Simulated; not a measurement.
Start from `CS(=O)(=O)c1ccccc1` and change one atom or group to get `[OH][Zr]([OH])([Cl])[c]1ccccc1`.

PBE0-D4/def2-TZVP geometries, multiplicity 1. Each molecule was computed in one conformer, which needn't be the lowest.

Elements past krypton have def2 core potentials.

```csv
property,`CS(=O)(=O)c1ccccc1`
HOMO energy (PBE0/def2-TZVPP) / eV,-7.96
HOMO–LUMO gap (B3LYP/def2-TZVPP) / eV,6.24
HOMO energy (ωB97M-V/def2-TZVPP) / eV,-10.06
size of the dipole moment (ωB97M-V/def2-TZVPP) / D,4.91
HOMO–LUMO gap (PBE0/def2-TZVPP) / eV,6.64
LUMO energy (ωB97M-V/def2-TZVPP) / eV,0.67
```

Q: Give the same properties after the change, and the shifts. (Best estimate.)

A: the program gave:
| property | `[OH][Zr]([OH])([Cl])[c]1ccccc1` | shift |
| --- | --- | --- |
| HOMO energy (PBE0/def2-TZVPP) / eV | -7.24 | 0.72 |
| HOMO–LUMO gap (B3LYP/def2-TZVPP) / eV | 5.41 | -0.83 |
| HOMO energy (ωB97M-V/def2-TZVPP) / eV | -9.26 | 0.80 |
| size of the dipole moment (ωB97M-V/def2-TZVPP) / D | 3.29 | -1.62 |
| HOMO–LUMO gap (PBE0/def2-TZVPP) / eV | 5.83 | -0.81 |
| LUMO energy (ωB97M-V/def2-TZVPP) / eV | 0.56 | -0.11 |

With PBE0 the HOMO rises by 0.72 eV and the LUMO falls by 0.09 eV, so the gap narrows by about 0.81 eV. PBE moves the HOMO by 0.68 eV and ωB97M-V by 0.80 eV. Dipoles are sizes alone; their direction can turn.

B3LYP here is the variant with VWN-RPA as its local correlation; programs differ in this.

Positive LUMOs are unbound, so they and the gaps depend on the basis.

Wall times of runs on species here (17 to 18 atoms): PBE0-D4/def2-TZVPP single point (2 runs), 2.9 to 6.5 s each; B97M-V/def2-TZVPP single point (2 runs), 3.5 to 7 s each; wB97M-V/def2-TZVPP single point (2 runs), 3.9 to 10 s each; PBE0-D4/def2-TZVP relaxation (2 runs), 11 s to 2.1 min each. They ran on one NVIDIA H100 GPU, with 4 threads of AMD EPYC 7R13 (where recorded). Some hosts and some GPUs were shared, so the times are rough. The program was a development build.
